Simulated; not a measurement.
All-electron atom: a nucleus of charge 98.5 with 96 electrons in [Rn] 5f10. Method: Dirac Kohn-Sham, LDA (Slater exchange, Perdew-Wang correlation), spin-unpolarised, spherical densities, point nucleus; open shells fill j = l - 1/2 first; computed with a radial shooting solver on a logarithmic mesh with Libxc functionals.

Radial electron density D(r) = 4 pi r^2 rho(r):

| r (bohr) | D(r) (e/bohr) |
|---|---|
| 0.0006878 | 21.68 |
| 0.0007944 | 25.92 |
| 0.0009248 | 31.20 |
| 0.001068 | 37.04 |
| 0.001233 | 43.77 |
| 0.001436 | 51.93 |
| 0.001658 | 60.68 |
| 0.001915 | 70.42 |
| 0.00223 | 81.70 |
| 0.002575 | 93.18 |
| 0.002998 | 105.8 |
| 0.003462 | 117.9 |
| 0.003998 | 129.6 |
| 0.004654 | 140.8 |
| 0.005375 | 149.6 |
| 0.006208 | 155.9 |
| 0.007227 | 159.3 |
| 0.008346 | 159.0 |
| 0.009716 | 155.3 |
| 0.01122 | 149.6 |
| 0.01296 | 143.5 |
| 0.01509 | 138.8 |
| 0.01742 | 138.6 |
| 0.02028 | 144.6 |
| 0.02342 | 156.1 |
| 0.02705 | 171.0 |
| 0.03149 | 185.7 |
| 0.03637 | 193.4 |
| 0.042 | 191.4 |
| 0.0489 | 179.8 |
| 0.05647 | 165.8 |
| 0.06574 | 157.8 |
| 0.07593 | 162.8 |
| 0.08769 | 177.3 |
| 0.1021 | 190.3 |
| 0.1179 | 187.0 |
| 0.1362 | 165.7 |
| 0.1585 | 137.3 |
| 0.1831 | 123.4 |
| 0.2131 | 129.3 |
| 0.2461 | 140.8 |
| 0.2842 | 138.3 |
| 0.3309 | 113.8 |
| 0.3821 | 82.34 |
| 0.4449 | 58.70 |
| 0.5138 | 50.49 |
| 0.5933 | 48.89 |
| 0.6908 | 45.14 |
| 0.7977 | 37.67 |
| 0.9213 | 29.28 |
| 1.073 | 22.10 |
| 1.239 | 17.04 |
| 1.442 | 12.56 |
| 1.665 | 8.686 |
| 1.923 | 5.366 |
| 2.239 | 2.784 |
| 2.586 | 1.276 |
| 2.986 | 0.4918 |
| 3.477 | 0.1460 |
| 4.015 | 0.03726 |
| 4.674 | 0.006895 |
| 5.398 | 0.001089 |

D(r) has 4 maxima, at r = 0.00764, 0.0382, 0.107, 0.260 bohr, and minima at 0.0163, 0.0668, 0.188 bohr, inside which lie 2.11, 10.79, 30.22 electrons.

Cost: the run behind this took 0.2 s (wall time) on one thread (processor not recorded).
